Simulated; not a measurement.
Reactions of CH8GeO2Si, SMILES `CO[SiH2][O][GeH3]`.

Gas-phase electronic energies from the program, PBE0-D4/def2-TZVP geometries. CCSD(T)/CBS adds triple-zeta CCSD(T) − MP2 to the extrapolated MP2 energy (def2 sets, frozen cores). This one scheme is used for every species. DFT in def2-TZVPP. def2 core potentials past Kr. For Ge, In, Mg, Se outer-core shells are correlated without core-valence functions, which leaves a few kJ/mol of doubt a bond. Scalar relativity is left out up to krypton. Each species was taken in one conformer, which may not be the lowest.

| reaction | HF/CBS(def2) (kJ/mol) | PBE0-D4 (kJ/mol) | CCSD(T)/CBS(def2) (kJ/mol) |
| --- | --- | --- | --- |
| `CO[SiH2][O][GeH3]` + `[NH2][Mg][SH]` → `C[S][Mg][NH2]` + `O[SiH2][O][GeH3]` | -11 | -25 | -27 |
| `CO[SiH2][O][GeH3]` + `C[SiH2]S[SiH3]` → `C[SiH2][O][GeH3]` + `CO[SiH2]S[SiH3]` | 13 | 7 | 7 |
| `CO[SiH2][O][GeH3]` + HCl → `CO[SiH2]Cl` + `[OH][GeH3]` | 23 | 7 | 15 |
| `CO[SiH2][O][GeH3]` + `C[B](F)[AlH2]` → `F[SiH2][O][GeH3]` + `CO[B](C)[AlH2]` | -36 | -45 | -47 |
| `CO[SiH2][O][GeH3]` + H₂Se → `CO[SiH2][SeH]` + `[OH][GeH3]` | 81 | 51 | 60 |
| `CO[SiH2][O][GeH3]` + `CO[SiH2]S[SiH3]` → `CO[SiH2]S[SiH2]OC` + `[SiH3][O][GeH3]` | 22 | 19 | 19 |
| `CO[SiH2][O][GeH3]` + `BC(O)[SiH3]` → `B[CH](O)[GeH3]` + `CO[SiH2]O[SiH3]` | -55 | -67 | -69 |
| `CO[SiH2][O][GeH3]` + `CC(F)CF` → `FC[CH](F)[GeH3]` + `CO[SiH2]OC` | 155 | 129 | 135 |
| `CO[SiH2][O][GeH3]` + `[OH][GeH2][SiH](O)Cl` → `Cl[SiH2][O][GeH3]` + `CO[SiH](O)[GeH2][OH]` | -5 | -5 | -6 |
| `CO[SiH2][O][GeH3]` + `[InH3]` → `[SiH3][O][GeH3]` + `C[O][InH2]` | 91 | 75 | 67 |

Largest T1 diagnostic: 0.017, for `C[O][InH2]`.

Wall times of runs on species here (2 to 17 atoms): PBE0-D4/def2-TZVPP single point (28 runs), 0.2 to 7.5 s each on 2 to 4 threads, plus one NVIDIA H100 GPU for 3 of the runs; PBE0-D4/def2-TZVP vibrational analysis (23 runs), 1.5 s to 7.6 min each on 2 to 4 threads. They ran on various AMD EPYC, Arm Neoverse and Intel Xeon processors (where recorded). Some hosts and some GPUs were shared, so the times are rough. The program was a development build.
